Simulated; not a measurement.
A structure relaxed at r2SCAN-D4/def2-SVP, charge 0, singlet:

```csv
atom,x (Å),y (Å),z (Å)
B1,-0.386,0.802,-1.272
B2,-0.158,-2.020,-1.875
B3,0.473,-0.403,-2.279
B4,1.405,-1.477,-1.230
B5,-1.379,-1.825,-0.588
B6,0.278,-2.339,-0.176
B7,-1.562,-0.082,-0.221
B8,-0.583,-1.157,0.855
B9,-1.257,-0.614,-1.904
C10,-0.899,1.568,2.330
C11,-0.795,2.536,1.280
C12,0.594,2.762,1.027
C13,1.347,1.938,1.918
C14,0.426,1.201,2.722
C15,1.040,-0.925,0.349
C16,1.150,0.171,-0.840
Co17,0.078,0.788,0.733
H18,-1.824,1.144,2.719
H19,-1.627,2.975,0.731
H20,1.000,3.406,0.246
H21,2.434,1.851,1.945
H22,0.681,0.443,3.463
H23,1.893,-1.028,1.024
H24,-0.471,1.912,-1.727
H25,-0.196,-2.901,-2.690
H26,0.963,-0.053,-3.317
H27,2.526,-1.834,-1.454
H28,-2.306,-2.584,-0.481
H29,2.073,0.753,-0.909
H30,0.627,-3.383,0.300
H31,-2.634,0.369,0.095
H32,-0.816,-1.505,1.983
H33,-2.094,-0.488,-2.757
```

**Question.** Give its formula, name or SMILES and point group.

**Answer.** CoCp(1,2-C2B9H11) (C₇H₁₆B₉Co). Point group Cs (tolerance 0.1 Å).

**Question.** Summarise the bond lengths by kind (pairs closer than 1.2 times the sum of covalent radii, bridged metal pairs left out).

**Answer.** 18 × B–B 1.77 to 1.81 Å; 7 × C–Co 2.00 to 2.08 Å; 6 × C–C 1.43 to 1.62 Å; 6 × B–C 1.69 to 1.72 Å; 3 × B–Co 2.06 to 2.09 Å; 9 × B–H 1.20 to 1.21 Å; 7 × C–H 1.09 Å. The metal has 10 neighbours: B 2.06 Å, B 2.09 Å, B 2.06 Å, C 2.03 Å, C 2.03 Å, C 2.06 Å, C 2.08 Å, C 2.06 Å, C 2.00 Å, C 2.00 Å.

The restricted singlet is unstable towards broken spin symmetry in Hartree–Fock (as tested in another run); at r2SCAN-D4/def2-SVP this wasn't settled. Another isomer (singlet) lies 0.67 eV lower at PBE0-D4/def2-TZVP; other spin states weren't run for this one.

Timing: the r2SCAN-D4/def2-SVP relaxation behind this (33 atoms in its input) took 37 s on one NVIDIA H100 GPU, with 2 threads of AMD EPYC 7R13. The command was `dft run in.yaml --threads 2 --pin off --events-out ev --progress --plain --max-ram 32768MiB --backend cuda --devices 0, --max-vram 18GiB`. The host and GPU were shared, so the time is rough. The program was a development build.
